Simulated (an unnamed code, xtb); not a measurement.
# Isomers of C4H3N3S2 in order of energy

5 gas-phase structures of C4H3N3S2, from a drawn sample of its isomers (lower ones may exist). Each was relaxed with GFN2-xTB; where two conformers were screened, the lower at r2SCAN-D4/def2-SVP is listed:

A. `CSc1nc(C#N)ns1`, a singlet
B. `CSc1nsc(C#N)n1`, a singlet
C. `CSc1nsnc1C#N`, a singlet
D. `N#Cc1nc(CS)ns1`, a singlet
E. `CSc1nnsc1C#N`, a singlet

**Question.** Which do you expect lowest at r2SCAN-D4/def2-SVP, and how would the others follow?

**Answer.** Calculated order at r2SCAN-D4/def2-SVP: A (0.0), D (0.5), B (1.1), C (5.9), E (20.9) kcal/mol. Less than 1 kcal/mol parts A and D; D and B, so the order within those pairs means little.

Energies above the lowest of each column, in kcal/mol; the last columns are at PBE0-D3(BJ)/def2-SVP geometries and were run for some of them only (a dash: not run or not comparable):

```tsv
structure	GFN2-xTB	HF/STO-3G	r2SCAN-D4/def2-SVP	PBE0-D3(BJ)/def2-SVP	CCSD(T)/def2-SVP + ΔMP2/def2-TZVPP
A	1.1	0.0	0.0	0.2	0.0
D	0.0	12.0	0.5	0.0	0.1
B	0.4	3.5	1.1	1.7	1.2
C	3.2	6.7	5.9	6.3	2.3
E	17.6	17.7	20.9	–	–
```

CCSD(T)/def2-SVP + ΔMP2/def2-TZVPP has A and D within 1 kcal/mol of each other at the bottom, and every level picks one of them. Flexible structures stand in one conformer each, not always the lowest. Frequencies (GFN2-xTB) were run for A, B, C, D alone. The ΔMP2 step shifts differences by up to 6.3 kcal/mol, which makes them less sure. ΔMP2 is the change of the MP2 energy from the smaller to the larger basis.

Over these structures GFN2-xTB departs from r2SCAN-D4/def2-SVP by 1.4 kcal/mol on average once a common shift is removed. The r2SCAN-D4/def2-SVP energy: about 1.7 s on a shared host (unnamed code).

Hardware for the timed runs behind this: 4 threads of Arm Neoverse V2. The machines were shared, and the unnamed code was a development build.
